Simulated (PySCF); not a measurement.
A ladder of Hamiltonians for Mt⁹¹⁺ (meitnerium, charge +91)

Occupied: 1s1/2, 2s1/2, 2p1/2, 2p3/2, 3s1/2, 3p1/2, 3p3/2. Hartree-Fock calculated with PySCF 2.14 in an even-tempered Gaussian basis (16 s from 19 bohr⁻², ratio 2.7; 14 p from 23 bohr⁻², ratio 2.7), Gaussian nucleus throughout. NR is non-relativistic, sf-X2C the spin-free one-electron X2C Hamiltonian, X2C adds the bare one-electron spin-orbit term, X2C-SNSO screens it by Boettger's factors, DC is four-component Dirac-Coulomb, and the Gaunt and Breit terms are added at first order (total energies over the DC spinors, levels after relaxing the spinors in that mean field). QED terms are absent. Levels marked empty are virtual spinors of this ion; the basis has s and p functions only, so 3d, which can lie below the n = 4 levels, is absent.

```tsv
Hamiltonian	E (hartree)
NR	-27130.7123
sf-X2C	-32056.6243
X2C	-32351.3814
X2C-SNSO	-32338.0395
DC	-32372.7998
DC+Gaunt	-32307.7105
DC+Breit	-32313.5010
```

```
   level (eV)         NR     sf-X2C        X2C   X2C-SNSO         DC   DC+Gaunt   DC+Breit
        1s1/2  -152345.1  -187785.3  -187538.5  -187549.7  -187948.5  -186976.5  -187042.5
        2s1/2   -34356.8   -44908.2   -44834.0   -44837.3   -44914.6   -44784.1   -44796.5
        2p1/2   -33719.7   -36614.0   -44057.5   -43845.5   -43934.4   -43726.1   -43741.1
        2p3/2   -33719.7   -36614.0   -34418.5   -34455.0   -34497.6   -34387.0   -34402.9
        3s1/2   -14254.1   -17503.2   -17481.6   -17482.5   -17501.9   -17468.3   -17472.6
        3p1/2   -13977.4   -15145.7   -17135.5   -17080.9   -17105.0   -17053.0   -17058.1
        3p3/2   -13977.4   -15145.7   -14528.9   -14539.3   -14549.7   -14520.7   -14526.0
4s1/2 (empty)    -7603.3    -8874.1    -8868.3    -8868.6    -8875.4    -8862.4    -8864.3
4p1/2 (empty)    -7482.9    -8000.1    -8753.1    -8732.5    -8741.7    -8721.8    -8724.1
4p3/2 (empty)    -7482.9    -8000.1    -7767.1    -7771.1    -7774.6    -7763.7    -7766.0
```

Problem. How large are the two-electron picture-change error of X2C and the Breit correction in the total energy?

Solution. X2C-1e lies 21.4184 hartree above Dirac-Coulomb; Gaunt adds 65.0893 and the full Breit term 59.2988 hartree.

```csv
interval (eV),X2C,X2C-SNSO,DC,DC+Gaunt,DC+Breit
2p3/2 − 2p1/2,9639,9390,9437,9339,9338
3p3/2 − 3p1/2,2607,2542,2555,2532,2532
4p3/2 − 4p1/2,985.9,961.4,967.1,958.1,958.2
```

Weight of the small component: 1s1/2 0.192, 2s1/2 0.0476, 2p1/2 0.0479, 2p3/2 0.0373, 3s1/2 0.0183, 3p1/2 0.0182, 3p3/2 0.0152, 4s1/2 0.00892, 4p1/2 0.00903, 4p3/2 0.00755.

Koopmans' value for the highest occupied level at DC+Breit: 14526.0 eV, against an ionisation energy of 14500 ± 300 eV (theoretical estimate listed by NIST; NIST Atomic Spectra Database, ionization energies); the former lacks relaxation, correlation, QED and recoil.

The whole ladder took 130 s of wall time on 1 thread of Neoverse-N1 (shared host), launched as `OMP_NUM_THREADS=1 python relrun2.py TASK.json OUT` (a driver that calls PySCF for each Hamiltonian).
